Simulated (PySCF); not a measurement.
**Finite-field polarisability of F⁻ (fluorine, charge -1)**

[Ne], closed-shell 1S. All numbers are calculated (PySCF 2.14, the non-relativistic Hamiltonian (point nucleus), in aug-cc-pwCVQZ (9s8p6d4f2g, 109 functions)). Frozen: 1s2. Energy changes in a uniform field (μhartree):

| axis | F (au) | HF | MP2 | CCSD | CCSD(T) |
| --- | --- | --- | --- | --- | --- |
| x | 0.0049 | -98.720 | -129.009 | -119.474 | -126.787 |
| x | 0.0098 | -395.189 | -516.563 | -478.368 | -507.694 |

Derive α along x at CCSD(T) from the two fields.

With ΔE = −αF²/2 − γF⁴/24, α = −(16 ΔE(F) − ΔE(2F))/(6F²) = 10.56 bohr³.

And the mean polarisability at each level?

HF 8.221, MP2 10.74, CCSD 9.949, CCSD(T) 10.56 bohr³.

The polarisability of an anion needs two sets of diffuse s and p functions; this basis lacks them, so these values show the method and not the converged property.
